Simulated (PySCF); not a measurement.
C5H8NO2 (doublet state).
Structure used (GFN2-xTB), in Å, numbered top down from 1:
```xyz
16
C5H8NO2 angstrom
C     -2.3514    0.5401   -0.5605
O     -1.7532   -0.2781    0.4198
C     -0.4750   -0.6861    0.1084
C      0.3808   -1.2224    1.1976
C      0.7051    0.1364    0.6294
C      1.8594    0.2919   -0.2796
N      2.4919    1.4324   -0.2720
O      2.2567   -0.5998   -1.0522
H     -3.3579    0.7574   -0.2090
H     -2.4000    0.0260   -1.5268
H     -1.7948    1.4749   -0.6863
H     -0.3509   -1.0912   -0.8951
H      1.0453   -2.0372    0.9548
H     -0.0365   -1.2476    2.1914
H      0.4931    1.0076    1.2330
H      3.2799    1.5046   -0.9053
```

Identity: `[NH]C([C@@H]1C[C@H]1OC)=O` [radical].

Computed, not measured: UKS B3LYP, pcH-1 on C H N O, non-relativistic, mean-field spin-orbit, GIAO in PySCF 2.14.0. Isolated species at its GFN2-xTB geometry (one conformer only). Couplings are sensitive to structure, and on GFN2-xTB geometries they can be far from those on DFT ones.

Output of the driver script. Atoms in this output count from 0.

```
UKS, coarse grid
  cycle   1  E = -400.22281972  |g| = 7.32e-01
  cycle   2  E = -399.00824838  |g| = 1.77e+00
  cycle   3  E = -400.34582661  |g| = 4.76e-01
  cycle   4  E = -400.45128763  |g| = 1.06e-01
  ...
  cycle  44  E = -400.45989189  |g| = 1.18e-03
  cycle  45  E = -400.45990172  |g| = 8.64e-04
  cycle  46  E = -400.45990338  |g| = 7.88e-04
  cycle  47  E = -400.45990424  |g| = 5.49e-04
  cycle  48  E = -400.45992044  |g| = 1.27e-03
  cycle  49  E = -400.45993180  |g| = 8.77e-04
  cycle  50  E = -400.45994197  |g| = 5.15e-04
  cycle  51  E = -400.45995623  |g| = 1.91e-03
  cycle  52  E = -400.45995471  |g| = 1.22e-03
  cycle  53  E = -400.45995156  |g| = 7.20e-04
  cycle  54  E = -400.45996008  |g| = 2.36e-04
  cycle  55  E = -400.45996170  |g| = 2.50e-03
  cycle  56  E = -400.45996551  |g| = 1.92e-04
  cycle  57  E = -400.45996611  |g| = 9.51e-04
  cycle  58  E = -400.45996642  |g| = 6.57e-04
  cycle  59  E = -400.45996678  |g| = 1.42e-04
  cycle  60  E = -400.45996680  |g| = 5.50e-05
again with level shift 0.25
  cycle   1  E = -400.45996680  |g| = 4.61e-05
  cycle   2  E = -400.45996680  |g| = 6.09e-05
  cycle   3  E = -400.45996680  |g| = 1.48e-05
level shift removed
  cycle   1  E = -400.45996680  |g| = 4.62e-05
  cycle   2  E = -400.45996680  |g| = 1.31e-04
  cycle   3  E = -400.45996680  |g| = 2.08e-06
E = -400.45996680 Eh   <S^2> = 0.7699 (exact 0.7500)
g shifts (ppm)      1          2          3
  rmc          -263       -263       -263
  gc             -6         42         31
  oz_so         836       1917      37074
  total         572       1709      36860
hyperfine (MHz)  atom isotope    a_iso     a_fc   dipolar eigenvalues
    0   13C      -0.00      -0.00     -0.17     -0.09      0.26
    1   17O      -0.41      -0.41     -0.87      0.36      0.51
    2   13C      -3.47      -3.47     -0.55     -0.29      0.84
    3   13C      -5.05      -5.05     -0.91      0.18      0.73
    4   13C      -1.41      -1.41     -2.06     -0.26      2.31
    5   13C     -34.59     -34.59    -21.92      5.49     16.43
    6   14N      28.21      28.21    -31.35    -30.52     61.86
    7   17O     -26.02     -26.02   -140.78     67.48     73.30
    8    1H      -0.03      -0.03     -0.37     -0.34      0.71
    9    1H       0.20       0.20     -0.55     -0.51      1.06
   10    1H       0.46       0.46     -0.84     -0.69      1.52
   11    1H       2.73       2.73     -2.02     -1.80      3.82
   12    1H       2.44       2.44     -2.37     -1.72      4.09
   13    1H      -0.88      -0.88     -1.05     -0.56      1.62
   14    1H       4.46       4.46     -3.57     -1.93      5.51
   15    1H     -15.11     -15.11    -34.39    -11.30     45.69
```

Problem. The run flagged its g tensor. What set off the flag, and which results does it touch?

Solution. The largest g shift is +0.037, past the limit of 0.03 at which the run flags a species of elements up to argon. The orbital-Zeeman/spin–orbit term is second order, a sum of spin–orbit matrix elements over excitation energies, so it grows and becomes less reliable as an excited state comes close; a shift of this size calls for a check with another method. The contact and dipolar couplings don't rest on that expansion, but they belong to the state that the SCF found, and a close-lying state with the spin in another orbital would have other couplings; no stability test was run.

Problem. Where is the spin in this solution (atoms counted from 1)?

Solution. The largest Mulliken spin populations are on N7 (+0.69), O8 (+0.44) and C6 (-0.13). The unrestricted determinant has ⟨S²⟩ = 0.7699 (exact 0.7500), 2.7 % above the value of a pure doublet state. 

Problem. Average a_iso over equivalent nuclei, turn it into first-order splittings with g = 2.0023, and give the multiplets for abundant isotopes (0.05 mT or more).

Solution. 
```csv
nuclei (from 1),isotope,I,position,a_iso (MHz),|a| (mT),splits into
N7,14N,1,largest spin population,28.2,1.01,1:1:1 triplet
H16,1H,1/2,1 bond from N7,-15.1,0.54,1:1 doublet
H15,1H,1/2,3 bonds from N7,4.5,0.16,1:1 doublet
H12,1H,1/2,4 bonds from O8,2.7,0.10,1:1 doublet
H13,1H,1/2,4 bonds from O8,2.4,0.09,1:1 doublet
```

Main spin sites, with 60 % or more of the largest population: N7, O8; positions count bonds from the nearest.

The run took 3.6 min (with the writing of density and orbital grids) on Arm Neoverse V1, one thread, no GPU, on a shared host, and the process peaked at 0.97 GiB of memory.
